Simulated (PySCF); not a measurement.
A mixed set of molecules. Method used: PySCF, TDDFT PBE0/def2-SVPD, vertical, gas phase, core orbitals frozen in the response. Geometries: GFN2-xTB; one conformer of each isolated species. Triplets are in the Tamm–Dancoff approximation.

Problem. Rank by computed lowest triplet energy, highest first.
A. `C=NC1=CC=CC=N1`
B. `CC#Cc1cnc[nH]1`
C. `N#CCC#CCN=C`
D. `N#CC/C=C/CC#N`

Solution. D (4.41 eV), C (4.07 eV), B (3.63 eV), A (3.34 eV).

```csv
SMILES,T1 (eV),HOMO (eV),gap (eV),LUMO (eV),S1 (eV),S1 mainly
N#CC/C=C/CC#N,4.41,-8.61,7.67,-0.94,7.18,H→L (83%)
C=NCC#CCC#N,4.07,-7.66,6.90,-0.76,4.93,H→L (91%)
CC#Cc1cnc[nH]1,3.63,-6.22,5.97,-0.25,5.37,H→L (90%)
C=Nc1ccccn1,3.34,-6.96,5.51,-1.45,4.24,H→L (77%)
```

H and L stand for HOMO and LUMO.

Run times: 4 timed runs behind this (TDDFT PBE0/def2-SVPD; inputs of 14 atoms) took 27 to 53 s of wall time each, on one thread of Arm Neoverse V1 or Intel Xeon Platinum 8488C (where recorded). Some hosts were shared, so the times are rough.
